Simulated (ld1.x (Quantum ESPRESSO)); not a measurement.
# neodymium: RRKJ pseudisation with PBE, scalar-relativistic reference atom.

| Property | Result |
| --- | --- |
| Element | neodymium |
| Generator | ld1.x (Quantum ESPRESSO) 7.5 |
| Type | norm-conserving RRKJ (Kleinman–Bylander form) |
| Functional | PBE |
| Relativity | scalar-relativistic |
| Frozen core | [Kr] 4d10 4f3 |
| Valence charge | 11 |
| Reference configuration | 5s2 5p6 5d1 6s1 6p0 (charge +1) |
| Partial waves | 5s (bound): rc 2.00 bohr; 5p (bound): rc 2.90 bohr; 5d (bound): rc 2.30 bohr |
| Local potential | the d channel |
| Core correction | Bessel-smoothed model core inside 1.75 bohr |
| rho0 | 0.005 |

Occupied shells without a wave of their own: 6s. They enter only through the test configuration that unscreens the potential, and ld1.x also counts them in the model core charge.

All-electron outer shells of the reference configuration (PBE, scalar-relativistic, ld1.x):

| shell | level (eV) | outermost node (bohr) | outermost maximum (bohr) |
| --- | --- | --- | --- |
| 5s | -49.76 | 0.72 | 1.31 |
| 5p | -30.73 | 0.77 | 1.48 |
| 4f | -12.96 | – | 0.65 |
| 6s | -8.76 | 1.73 | 3.42 |
| 5d | -8.57 | 0.87 | 2.05 |
| 6p | -5.56 | 2.04 | 4.29 |

Problem. Does the generator finish with these settings?

Solution. No. ld1.x (Quantum ESPRESSO) 7.5 stopped with "run_pseudo: Errors in PS-KS equation": the pseudo-atom solver did not find the valence states with the expected number of nodes, which is the usual sign of a ghost state. Before that it printed "Warning: n=2, l=0 expected 1 nodes, found 2".

Timing: the run behind this lasted 0.45 s of wall time on one thread (processor not recorded).
